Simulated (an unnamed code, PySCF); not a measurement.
Stretching the B1–H2 bond in BH6N (SMILES B.N) (multiplicity 1 held, fragments rigid). Energies count from the point at 1.208 Å.
Geometry at that point (charge 0, multiplicity 1):
```xyz
8

B      0.2411     0.7165     0.5414
H      1.0605     0.2665     1.3068
H      0.6902     1.5428    -0.2170
H     -0.7851     1.0601     1.0786
N     -0.1889    -0.5612    -0.4241
H     -0.5824    -1.3176     0.1283
H      0.6167    -0.9253    -0.9248
H     -0.8834    -0.2803    -1.1103
```

Restricted levels (R-, RO-) in cc, def2 and unpolarised 6-31G sets keep to the state of the molecule at rest. U- levels take the lowest unrestricted solution at each point, which mixes spins at long bonds. Active spaces are followed from a long bond inwards. Levels need not reach the same state.

Frozen-core correlation. Rows in 6-31G* carry no dispersion term and start afresh at each structure (6-31G* with six Cartesian d functions).

The values were computed with the unnamed code (Gaussian orbitals); PySCF for 6-31G* rows.

```json
[
 {"level": "R-PBE/cc-pVTZ", "energy at R = 3.866 Å (kcal/mol)": "117.05"},
 {"level": "U-PBE/cc-pVTZ", "energy at R = 3.866 Å (kcal/mol)": "103.17"},
 {"level": "U-r2SCAN/cc-pVTZ", "energy at R = 3.866 Å (kcal/mol)": "[?]"},
 {"level": "U-B3LYP/6-31G*", "energy at R = 3.866 Å (kcal/mol)": "108.57"},
 {"level": "U-wB97X-V/cc-pVTZ", "energy at R = 3.866 Å (kcal/mol)": "109.31"},
 {"level": "U-MP2/cc-pVTZ", "energy at R = 3.866 Å (kcal/mol)": "105.64"},
 {"level": "R-SCS-MP2/cc-pVTZ", "energy at R = 3.866 Å (kcal/mol)": "[?]"},
 {"level": "U-SCS-MP2/cc-pVTZ", "energy at R = 3.866 Å (kcal/mol)": "108.35"},
 {"level": "FIC-MRCISD+Q on CASSCF(2,2)/cc-pVTZ", "energy at R = 3.866 Å (kcal/mol)": "106.35"}
]
```

Question: Fill in the missing entries.

Answer: 
- U-r2SCAN/cc-pVTZ, energy at R = 3.866 Å (kcal/mol): 101.02
- R-SCS-MP2/cc-pVTZ, energy at R = 3.866 Å (kcal/mol): 137.13

Doubts at one or more of the structures used: a restricted determinant that unrestricted orbitals would lower (R-PBE/cc-pVTZ, R-SCS-MP2/cc-pVTZ); a spin-contaminated determinant (U-PBE/cc-pVTZ, U-r2SCAN/cc-pVTZ, U-B3LYP/6-31G*, U-wB97X-V/cc-pVTZ, U-MP2/cc-pVTZ, U-SCS-MP2/cc-pVTZ).

The unnamed code is an electronic-structure program.
